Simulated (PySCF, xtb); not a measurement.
Ga(H)(OH)2(SH2) (GaH5O2S), SMILES S.[OH][GaH][OH] (of its parts, which are bonded in the computed structure), neutral, multiplicity 1.

GFN2-xTB (xtb) at its own geometry gives an orbital gap of 5.22 eV and a dipole moment of 1.05 D.

The structure is a stationary point at B3LYP-D3(BJ)/def2-SVP. The structure was generated by enumeration; whether it is a known compound was not checked. The values are those of a single conformer.

Task: What does PBE/def2-TZVP (PySCF) give? (Estimate from the structure and the level; the computed values follow.)

Result: gap 5.48 eV (levels -6.47 and -0.99 eV), dipole 1.76 D.
